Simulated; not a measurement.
Neutral oganesson, 118 electrons, occupied as [Rn] 5f14 6d10 7s2 7p6 (a chosen configuration; the ground configuration is not known).

All-electron calculation, scalar-relativistic Kohn-Sham, PW91, spin-polarised, spherical densities, finite nucleus; Fermi nuclear charge, rms radius 6.14 fm (estimated from 0.836 A^(1/3) + 0.57 fm). Program: a radial shooting solver on a logarithmic mesh with Libxc functionals.

Energy parts (hartree):
total: -54160.4904
kinetic: 75578.3358
electron-nucleus: -147809.4732
Hartree: 18830.1705
exchange-correlation: -759.5235

Orbitals (lengths in bohr, moments of r in powers of bohr; r(max) is where P^2 peaks; r(90%) holds 90 % of the orbital's charge):
\begin{tabular}{lrrrrr}
orbital & occ. & eigenvalue (hartree) & r(90%) & <r^4> & r(max) \\ \hline
1s & 2 & -8184.287 & 0.0170 & 4.362e-08 & 0.004488 \\
2s & 2 & -1713.617 & 0.0591 & 5.091e-06 & 0.03068 \\
2p & 6 & -1232.610 & 0.0640 & 7.047e-06 & 0.02960 \\
3s & 2 & -465.7537 & 0.145 & 0.0001844 & 0.08998 \\
3p & 6 & -338.4255 & 0.164 & 0.0003032 & 0.1006 \\
3d & 10 & -269.7919 & 0.157 & 0.0002503 & 0.08393 \\
4s & 2 & -137.1967 & 0.298 & 0.003416 & 0.2001 \\
4p & 6 & -96.10951 & 0.343 & 0.006020 & 0.2291 \\
4d & 10 & -70.07453 & 0.363 & 0.007369 & 0.2324 \\
4f & 14 & -47.02378 & 0.353 & 0.006471 & 0.1949 \\
5s & 2 & -37.96555 & 0.571 & 0.04732 & 0.3962 \\
5p & 6 & -24.09219 & 0.675 & 0.09172 & 0.4618 \\
5d & 10 & -14.40035 & 0.767 & 0.1515 & 0.5062 \\
5f & 14 & -5.69475 & 0.908 & 0.2935 & 0.5453 \\
6s & 2 & -8.15234 & 1.12 & 0.7071 & 0.7668 \\
6p & 6 & -4.11739 & 1.41 & 1.753 & 0.9348 \\
6d & 10 & -1.32808 & 1.89 & 5.593 & 1.147 \\
7s & 2 & -1.02274 & 2.55 & 18.72 & 1.615 \\
7p & 6 & -0.26338 & 3.98 & 111.7 & 2.263 \\
\end{tabular}

The highest occupied level is 7p at -7.167 eV. Summed over all electrons, <r^2> = 97.60 bohr^2, which gives a Langevin (diamagnetic) susceptibility term of -77.3 x 10^-6 cm^3/mol. The density falls to 0.001 e/bohr^3 at r = 4.77 bohr.

Run on one thread of a shared host, so times are rough (Arm Neoverse N1): 0.52 s of CPU time, 0.52 s wall, 15 iterations on 2440 mesh points.
